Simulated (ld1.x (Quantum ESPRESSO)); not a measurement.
## Plane-wave convergence, RRKJ potential for C (Z = 6)

- Element: C (Z = 6)
- Generator: ld1.x (Quantum ESPRESSO) 7.5
- Type: norm-conserving RRKJ (Kleinman–Bylander form)
- Functional: PBE
- Relativity: scalar-relativistic
- Frozen core: [He]
- Valence charge: 4
- Reference configuration: 2s1 2p3
- Partial waves: 2p (bound): rc 2.70 bohr; 3d channel at 0.25 Ry: rc 2.35 bohr; 2s (bound): rc 1.05 bohr
- Local potential: the s channel
- Core correction: none
- rho0: 0.01

The pseudo-atom Hamiltonian at the reference potential is diagonalised in spherical Bessel functions j_l(qr) that vanish at 20 bohr, with q² up to the cutoff. All-electron valence levels (Ry): 2p -0.4199, 2s -1.0438.

Q: How do the lowest levels (Ry) of each channel move with the cutoff, and are there ghosts?

A:

```csv
cutoff (Ry),p #1,p #2,d #1,d #2,s #1,s #2,f #1,Σ f·Δε (mRy)
8,-0.3046,0.0343,0.0721,0.1687,-0.9351,-0.0140,0.1170,454.5
15,-0.4171,0.0305,0.0721,0.1687,-0.9760,-0.0157,0.1170,76.1
30,-0.4199,0.0305,0.0721,0.1687,-1.0344,-0.0185,0.1170,9.4
45,-0.4199,0.0305,0.0721,0.1687,-1.0419,-0.0188,0.1170,1.9
70,-0.4199,0.0305,0.0721,0.1687,-1.0425,-0.0189,0.1170,1.3
100,-0.4199,0.0305,0.0721,0.1687,-1.0436,-0.0189,0.1170,0.2
400,-0.4199,0.0305,0.0721,0.1687,-1.0438,-0.0189,0.1170,0.0
```

Result: no extra level below or beside the all-electron valence levels (p, d, s, f tested); 10 mRy is reached at 30 Ry and 1 mRy at 80 Ry.

Its largest configuration-test error is +2812 meV.

The calculation behind this took 1.5 s of wall time on one thread (processor not recorded).
